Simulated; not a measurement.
Ir, configuration [Kr] 4d10 4f14 5s2 5p5 5d8 6s2 (not the ground configuration). Calculated with a radial shooting solver on a logarithmic mesh with Libxc functionals: Dirac Kohn-Sham, LDA (Slater exchange, Perdew-Wang correlation), spin-unpolarised, spherical densities, finite nucleus; open shells are shared between the two j in proportion to 2j + 1; Fermi nuclear charge, rms radius 5.4032 fm.

Spin-orbit splittings of the eigenvalues, e(l+1/2) - e(l-1/2), with zeta = 2 splitting/(2l+1) and mean radii in bohr:

shell	occ.	splitting (eV)	zeta (eV)	<r> j=l-1/2	<r> j=l+1/2
2p	6	1626	1084	0.06019	0.06850
3p	6	355.9	237.3	0.1802	0.1955
3d	10	76.98	30.79	0.1705	0.1752
4p	6	84.42	56.28	0.4268	0.4607
4d	10	15.68	6.271	0.4720	0.4833
4f	14	3.131	0.8946	0.5302	0.5378
5p	5	13.96	9.306	1.058	1.156
5d	8	1.310	0.5239	1.635	1.709
6p	0	0.6499	0.4333	3.999	4.616

Timing: the calculation behind this needed 0.2 s (wall time) on one thread (processor not recorded).
